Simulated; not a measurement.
Results of a calculation; reference values are marked as such.
The fermium ion Fm3+, configuration [Hg] 5f11 6p5.75 7s0.25 (fractional occupations, a model configuration).

Code: a radial shooting solver on a logarithmic mesh with Libxc functionals. Model: scalar-relativistic Kohn-Sham, XLYP, spin-unpolarised, spherical densities, point nucleus.

Energy parts (eV):
part                       energy
total                  -945178.11
kinetic                1161770.41
electron-nucleus      -2436163.16
Hartree                 344256.39
exchange-correlation    -15041.76

Orbitals (lengths in bohr, moments of r in powers of bohr; <r^-3> diverges for s and p1/2):
| orbital | occ. | eigenvalue (eV) | <r^4> | <r^-3> | <r^2> | <r> |
|---|---|---|---|---|---|---|
| 1s | 2 | -143045.2 | 1.227e-07 | - | 0.0002038 | 0.01196 |
| 2s | 2 | -27664.99 | 0.00001609 | - | 0.003012 | 0.05020 |
| 2p | 6 | -22179.05 | 0.00001624 | 68460 | 0.002844 | 0.04811 |
| 3s | 2 | -7187.799 | 0.0005669 | - | 0.01936 | 0.1299 |
| 3p | 6 | -5695.924 | 0.0007308 | 17170 | 0.02161 | 0.1364 |
| 3d | 10 | -4578.848 | 0.0005718 | 1750 | 0.01814 | 0.1246 |
| 4s | 2 | -1939.331 | 0.01099 | - | 0.08781 | 0.2790 |
| 4p | 6 | -1454.585 | 0.01610 | 4717 | 0.1054 | 0.3047 |
| 4d | 10 | -1029.035 | 0.01977 | 445.4 | 0.1139 | 0.3149 |
| 4f | 14 | -598.6441 | 0.02008 | 102.8 | 0.1078 | 0.3047 |
| 5s | 2 | -469.5861 | 0.1784 | - | 0.3577 | 0.5657 |
| 5p | 6 | -314.2169 | 0.3054 | 1221 | 0.4637 | 0.6428 |
| 5d | 10 | -168.3918 | 0.5851 | 96.95 | 0.6246 | 0.7418 |
| 5f | 11 | -35.8097 | 3.697 | 12.08 | 1.354 | 1.058 |
| 6s | 2 | -90.5363 | 4.146 | - | 1.702 | 1.235 |
| 6p | 5.75 | -53.9045 | 10.71 | 192.4 | 2.687 | 1.547 |
| 7s | 0.25 | -25.4784 | 126.9 | - | 9.520 | 2.931 |

The highest occupied level is 7s at -25.478 eV. The density falls to 0.001 e/bohr^3 at r = 3.51 bohr.

Timing: the calculation behind this took 0.23 s of wall time on one thread (processor not recorded).
